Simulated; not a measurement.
Computed with an electronic-structure code on PBE0-D4/def2-TZVP structures; ΔE is electronic, products minus reactants. CCSD(T)/CBS adds triple-zeta CCSD(T) − MP2 to the extrapolated MP2 energy (def2 sets, frozen cores). This one scheme is used for every species. Double bonds are as drawn, so ΔE can hold a change between cis and trans. DFT in def2-TZVPP. One conformer a species, not always the lowest.

Consider the hydrogenolysis of a C–F bond: `C/C=C/C(F)(F)F` + H₂ → `C/C=C/C(F)F` + H–F.

`C/C=C/C(F)(F)F`:

Z-matrix (Å, degrees):
```
C
C 1 1.486
H 1 1.094 2 110.5
H 1 1.091 2 111.9 3 -121.1
H 1 1.094 2 110.5 3 117.7
C 2 1.324 1 124.6 3 121.1
H 2 1.087 1 116.9 3 -58.9
C 6 1.488 2 123.5 1 -180.0
H 6 1.085 2 122.3 1 -0.0
F 8 1.344 6 111.3 2 120.7
F 8 1.344 6 111.2 2 -120.9
F 8 1.337 6 113.2 2 -0.1
```

H₂:

Cartesian coordinates in Å:
```
H 0.198 -0.314 0.038
H -0.198 0.314 -0.038
```

`C/C=C/C(F)F`:

```xyz
12

C    -1.945    0.179    0.165
C    -0.569   -0.084   -0.331
C     0.534    0.058    0.389
C     1.904   -0.211   -0.125
F     2.690    0.892    0.050
F     1.901   -0.496   -1.450
H    -2.566   -0.719    0.082
H    -2.432    0.951   -0.439
H    -1.947    0.505    1.206
H    -0.472   -0.414   -1.362
H     0.496    0.380    1.426
H     2.403   -1.041    0.390
```

H–F:

```xyz
2

F     0.137    0.337    0.282
H    -0.137   -0.337   -0.282
```

Problem. Is it downhill or uphill in electronic energy at CCSD(T)/CBS, and by how much? (An estimate is asked.)

Solution. The calculation gave: Downhill: ΔE = -46.6 kJ/mol.

Problem. What do these levels give: BHLYP-D4, ωB97M-V, PBE-QIDH, PBE, r2SCANh, CCSD(T)/def2-SVP? (An estimate is asked.)

Solution. The program gave: BHLYP-D4 -39.2, ωB97M-V -32.3, PBE-QIDH -40.9, PBE -35.1, r2SCANh -28.1, CCSD(T)/def2-SVP -16.9 kJ/mol.

Problem. What do rigid-rotor, harmonic-oscillator terms from PBE0-D4/def2-TZVP frequencies (298.15 K, 1 bar) make of the CCSD(T)/CBS value? (Estimate.)

Solution. The calculation gave: ΔZPE = +20.0 kJ/mol, ΔH = -28.1 kJ/mol, ΔS = 29 J/(mol·K), ΔG = -36.6 kJ/mol.

Largest T1 diagnostic among the species: 0.012.

At CCSD(T), def2-SVP lies +29.6 kJ/mol from the extrapolated value and def2-TZVPP +5.6 kJ/mol. From PBE to PBE0 (25 % exact exchange), in def2-TZVPP and without D4, ΔE moves by −3.8 kJ/mol. Leaving LDA and LC-ωPBE aside and taking each functional with its dispersion term where it has one, the values, not all of them listed here, spread over 15.8 kJ/mol, from PBE-QIDH to r2SCAN-D4. LDA lies +12.1 kJ/mol from PBE without D4.

Wall-clock times of runs on species here (2 to 12 atoms): PBE0-D4/def2-TZVPP single point (4 runs), 0.05 to 3.7 s each on 2 to 4 threads; LC-wPBE/def2-TZVPP single point (2 runs), 2.8 to 3 s each on 4 threads; B97M-V/def2-TZVPP single point (4 runs), 0.15 to 12 s each on 2 to 4 threads; CCSD(T)/def2-SVP single point (4 runs), 0.1 to 16 s each on 2 to 4 threads; PBE0-D4/def2-TZVP relaxation (4 runs), 0.15 to 30 s each on 2 to 4 threads; CCSD(T)/def2-TZVPP single point (4 runs), 0.1 s to 9.1 min each on 2 to 4 threads. They ran on Arm Neoverse V1 or Arm Neoverse V2 (where recorded). Some hosts were shared, so the times are rough. The program was a development build.
